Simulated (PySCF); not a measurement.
Molfile (atoms numbered from 1):
```
C5H9NOSi
     RDKit          3D

 17 17  0  0  0  0  0  0  0  0999 V2000
   -2.6965    0.5911   -0.0425 C   0  0  0  0  0  0  0  0  0  0  0  0
   -2.1492   -0.5283    0.5940 O   0  0  0  0  0  0  0  0  0  0  0  0
   -0.8416   -1.4103    0.2556 Si  0  0  0  0  0  4  0  0  0  0  0  0
    0.6043   -0.4224    0.3359 N   0  0  0  0  0  0  0  0  0  0  0  0
    0.7502    0.7360    1.0554 C   0  0  0  0  0  0  0  0  0  0  0  0
    2.0284    1.1876    0.9395 C   0  0  0  0  0  0  0  0  0  0  0  0
    2.7170    0.2638    0.1170 C   0  0  0  0  0  0  0  0  0  0  0  0
    1.8216   -0.7010   -0.2276 C   0  0  0  0  0  0  0  0  0  0  0  0
   -1.9316    1.3403   -0.2560 H   0  0  0  0  0  0  0  0  0  0  0  0
   -3.4468    1.0201    0.6232 H   0  0  0  0  0  0  0  0  0  0  0  0
   -3.1747    0.2985   -0.9798 H   0  0  0  0  0  0  0  0  0  0  0  0
   -0.9112   -2.3594    1.3540 H   0  0  0  0  0  0  0  0  0  0  0  0
   -0.8276   -1.9663   -1.0974 H   0  0  0  0  0  0  0  0  0  0  0  0
   -0.0789    1.1444    1.5994 H   0  0  0  0  0  0  0  0  0  0  0  0
    2.4371    2.0750    1.3824 H   0  0  0  0  0  0  0  0  0  0  0  0
    3.7468    0.3185   -0.1785 H   0  0  0  0  0  0  0  0  0  0  0  0
    1.9459   -1.5757   -0.8350 H   0  0  0  0  0  0  0  0  0  0  0  0
  1  2  1  0
  2  3  1  0
  3  4  1  0
  4  5  1  0
  5  6  2  0
  6  7  1  0
  7  8  2  0
  8  4  1  0
  1  9  1  0
  1 10  1  0
  1 11  1  0
  3 12  1  0
  3 13  1  0
  5 14  1  0
  6 15  1  0
  7 16  1  0
  8 17  1  0
M  END
```

PySCF 2.14 calculation with GFN2-xTB structure and NMR shieldings at PBE0/pcSseg-1/GIAO; one conformer, no relativistic terms, averaged over atoms made equivalent by symmetry, fast rotation or ring inversion, no solvent model.

Scale: 13C (186.93 ppm), 1H (31.72 ppm), 29Si (349.16 ppm) vs TMS; H2O for 17O (336.08 ppm); NH3 for 15N (267.73 ppm) (reference shieldings calculated alike).

```json
{"atoms": "Si3", "nucleus": "29Si", "count": "1", "Hirshfeld charge": "0.45", "δ (ppm)": "-33.3"}
{"atoms": "C6/C7", "nucleus": "13C", "count": "2", "Hirshfeld charge": "-0.10", "δ (ppm)": "117.8"}
{"atoms": "O2", "nucleus": "17O", "count": "1", "Hirshfeld charge": "-0.22", "δ (ppm)": "9.8"}
{"atoms": "H14/H17", "nucleus": "1H", "count": "2", "Hirshfeld charge": "0.05", "δ (ppm)": "?"}
{"atoms": "H15/H16", "nucleus": "1H", "count": "2", "Hirshfeld charge": "0.05", "δ (ppm)": "6.66"}
{"atoms": "C5/C8", "nucleus": "13C", "count": "2", "Hirshfeld charge": "-0.04", "δ (ppm)": "124.0"}
{"atoms": "C1", "nucleus": "13C", "count": "1", "Hirshfeld charge": "-0.03", "δ (ppm)": "53.3"}
{"atoms": "H9/H10/H11", "nucleus": "1H", "count": "3", "Hirshfeld charge": "0.05", "δ (ppm)": "4.00"}
{"atoms": "N4", "nucleus": "15N", "count": "1", "Hirshfeld charge": "-0.11", "δ (ppm)": "?"}
{"atoms": "H12/H13", "nucleus": "1H", "count": "2", "Hirshfeld charge": "-0.08", "δ (ppm)": "?"}
```

Question: Estimate the values marked ?.

Answer: 
- H14/H17: 6.74 ppm, hydrogen on an aromatic CH next to a ring nitrogen; ring-current deshielding
- H12/H13: 5.32 ppm, hydrogen on a silicon bonded to N, O
- N4: 179.9 ppm, pyrrole-type ring nitrogen

Shifts are as computed. Against solution values, carbons near 30 ppm lie about +3 ppm off and those near 130 ppm about +5 ppm. Of 1309 compounds with measured shifts, 239 miss one by over three times the rms of a fit or turn the order of signals round; such compounds aren't used in these exercises. Experimental scales use liquid or dissolved standards, which lie at an offset from isolated NH3 (liquid NH3: subtract about 20 ppm) and H2O (liquid H2O: subtract about 36 ppm). Unscaled 15N shifts of sp2 nitrogen come out 20 to 40 ppm too high even then.

The PBE0/pcSseg-1 NMR shielding run behind this (17 atoms in its input) took 54 s of wall time on one thread of Arm Neoverse N1, with a peak memory of 0.83 GiB. The host was shared with other jobs, which can slow a run.
